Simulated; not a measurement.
At2+, 83 electrons, occupied as [Hg] 6p3.

All-electron calculation, scalar-relativistic Kohn-Sham, SCAN, spin-polarised, spherical densities, finite nucleus; open shells are filled with parallel spins first (spin-orbit coupling, left out, can overturn this in heavy ions); meta-GGA in the generalised Kohn-Sham scheme; Fermi nuclear charge, rms radius 5.5391 fm. Program: a radial shooting solver on a logarithmic mesh with Libxc functionals.

Energy parts (Ry):
| part | energy |
|---|---|
| total | -45724.9022 |
| kinetic | 52205.2811 |
| electron-nucleus | -114427.2018 |
| Hartree | 17321.3370 |
| exchange-correlation | -824.3184 |

Orbitals (lengths in bohr, moments of r in powers of bohr; <r^-3> diverges for s and p1/2):
orbital,occ.,eigenvalue (Ry),<r^-3>,<r>,<r^2>
1s up,1,-7054.926,-,0.01529,0.0003253
1s down,1,-7054.921,-,0.01529,0.0003253
2s up,1,-1282.533,-,0.06428,0.004907
2s down,1,-1282.530,-,0.06428,0.004907
2p up,3,-1091.034,34190,0.05882,0.004236
2p down,3,-1091.030,34190,0.05882,0.004236
3s up,1,-315.0394,-,0.1658,0.03146
3s down,1,-315.0360,-,0.1658,0.03146
3p up,3,-260.4339,8050,0.1684,0.03292
3p down,3,-260.4297,8049,0.1684,0.03292
3d up,5,-207.0776,951.3,0.1529,0.02735
3d down,5,-207.0729,951.2,0.1529,0.02735
4s up,1,-75.81055,-,0.3631,0.1487
4s down,1,-75.80590,-,0.3631,0.1487
4p up,3,-57.85010,2019,0.3880,0.1709
4p down,3,-57.84602,2019,0.3880,0.1709
4d up,5,-37.74841,213.8,0.4063,0.1902
4d down,5,-37.74238,213.8,0.4062,0.1902
4f up,7,-15.84509,44.95,0.4178,0.2072
4f down,7,-15.83594,44.97,0.4177,0.2071
5s up,1,-15.33563,-,0.7898,0.6977
5s down,1,-15.33409,-,0.7910,0.6998
5p down,3,-10.17183,404.9,0.8948,0.9001
5p up,3,-10.16568,406.2,0.8947,0.9006
5d up,5,-4.36941,30.96,1.122,1.448
5d down,5,-4.34601,31.43,1.112,1.415
6s up,1,-2.86053,-,1.911,4.084
6s down,1,-2.66143,-,1.869,3.904
6p up,3,-1.80741,51.54,2.330,6.078

The highest occupied level is 6p up at -24.591 eV. Summed over all electrons, <r^2> = 54.03 bohr^2, which gives a Langevin (diamagnetic) susceptibility term of -42.8 x 10^-6 cm^3/mol. For comparison, the ionisation energy in NIST's Atomic Spectra Database is 26.58 eV (semi-empirical). In exact Kohn-Sham theory the highest level is minus the ionisation energy, but local and semilocal functionals leave it too shallow, through self-interaction and a potential that decays too fast; potentials with the right tail come closer. The electron density at the nucleus is 3.805e+06 e/bohr^3 (large components only).

Empty levels of this run are not shown, since the potential may be unsettled where no density lies.

The calculation behind this took 0.42 s of wall time on one thread (processor not recorded).
